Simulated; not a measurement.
Reaction (substitution at a C–S bond): `CS[SiH](O)S` + `[O]=[Mo]([OH])([OH])([Cl])[Cl]` → `C[O][Mo](=[O])([OH])([Cl])[Cl]` + `O[SiH](S)S`

Gas-phase electronic energies from the program, PBE0-D4/def2-TZVP geometries. CBS: MP2 limit from def2 TZ/QZ plus the TZ coupled-cluster correction, frozen cores. DFT in def2-TZVPP. Elements past krypton have def2 core potentials. For Mo outer-core shells are correlated without core-valence functions, which leaves a few kJ/mol of doubt a bond. One conformer a species, not always the lowest.

| level | ΔE (kcal/mol) | difference from CCSD(T)/CBS |
| --- | --- | --- |
| r2SCAN-D4 | 3.9 | -0.5 |
| ωB97X-V | 4.1 | -0.3 |
| PBE | 4.4 | 0.0 |
| r2SCAN | 3.9 | -0.5 |
| MP2/def2-TZVPP | 3.7 | -0.7 |
| SCS-MP2/def2-TZVPP | 3.4 | -1.0 |
| CCSD/def2-TZVPP | 3.6 | -0.8 |
| CCSD(T)/def2-TZVPP | 3.2 | -1.2 |
| HF/def2-QZVPP | 2.9 | -1.5 |
| MP2/CBS(def2) | 4.9 | 0.5 |
| CCSD(T)/CBS | 4.4 | 0 |

Largest T1 diagnostic among the species: 0.024, so the coupled-cluster value is less sure than usual.

CCSD(T)/CBS has its own doubt, a few kJ/mol and more with outer-core shells, so smaller differences from it don't rank the levels.

Wall times of runs on species here: PBE0-D4/def2-TZVP vibrational analysis (2 runs), 1.8 to 1.9 min each. They ran on 2 threads of AMD EPYC 7R13 or Arm Neoverse V2, plus one NVIDIA H100 GPU for one of the runs. Shared hosts and GPUs; development build.
